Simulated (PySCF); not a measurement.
Work out the structure from these simulated measurements.

Formula: C4H5F3S.

| Property | Result |
| --- | --- |
| Dipole | 2.66 D [CAM-B3LYP/def2-SVPD] |
| 1H NMR | chemical shifts (computed TMS as zero) by class: 2.08 (1 H), 0.97 (2 H), 0.80 (2 H) ppm [GIAO PBE0/pcSseg-1] |
| NMR, other nuclei | isotropic shieldings of nuclei other than C and H, by class: 232 (3 F), 364 (1 S) ppm [GIAO PBE0/pcSseg-1] |
| UV, first state | lowest singlet excitation: 5.75 eV (216 nm, f = 0.000) [TDDFT CAM-B3LYP/def2-SVPD] |
| 13C NMR | chemical shifts (computed TMS as zero) by class: 139.3 (1 C), 13.4 (1 C), 9.6 (2 C) ppm [GIAO PBE0/pcSseg-1] |
| UV, strongest line | among the 10 lowest singlet transitions: S5 at 7.98 eV (155 nm, f = 0.069) [TDDFT CAM-B3LYP/def2-SVPD] |
| Rotational structure | rotational constants A, B, C: 3.396, 1.168, 1.068 GHz [PBE0-D3(BJ)/def2-SVP] |

Electronic properties: PySCF, gas phase, density fitting. Levels stand in brackets. One conformer (not necessarily the lowest) at the PBE0-D3(BJ)/def2-SVP geometry, without solvent, vibrations or thermal averaging. NMR classes are plain means over equivalent atoms (diastereotopic ones count apart unless rotation or inversion swaps them), as if these changed places fast.

Question: Give a SMILES that accounts for the data.

Answer: Numbering: `[F:1][C:2]([F:3])([F:4])[S:5][CH:6]1[CH2:7][CH2:8]1`. Its formula, C4H5F3S, gives 1 degree of unsaturation: 1 ring and 0 π bonds in the structure found. 4 carbons fall into 3 classes; from least to most shielded: CF3 carbon [C2] (139.3 ppm), ring sp3 carbon bound to sulfur [C6] (13.4 ppm), three-membered-ring carbon [C7/C8] (9.6 ppm, 2 C, up to 3.8 ppm apart in this geometry). Hydrogen classes from least to most shielded: 1 H on an sp3 carbon bound to sulfur, C6 (2.08 ppm), 2 H on 2 three-membered-ring carbons, C7/C8 (0.97 ppm), 2 H on 2 three-membered-ring carbons, C7/C8 (0.80 ppm). The other shieldings belong to: 232 ppm, fluorine of a CF3 group [F1/F3/F4]; 364 ppm, sulfide sulfur [S5]. The optimised geometry has point group C1 and is an asymmetric top. Structure: `FC(F)(F)SC1CC1`. The assignments are read from this structure; whether some other isomer fits the data as well wasn't checked.

The values belong to the conformer `[F:1][C:2]([F:3])([F:4])[S:5][CH:6]1[CH2:7][CH2:8]1`: F1–C2–S5–C6 66°, C2–S5–C6–C7 -73°.

Wall times with 13 atoms in the input: PBE0/pcSseg-1 NMR shielding, 18 s; PBE0-D3(BJ)/def2-SVP geometry optimisation, 43 s; TDDFT CAM-B3LYP/def2-SVPD, 83 s. They ran on one thread (processor not recorded). Each time covers all that its run computed.
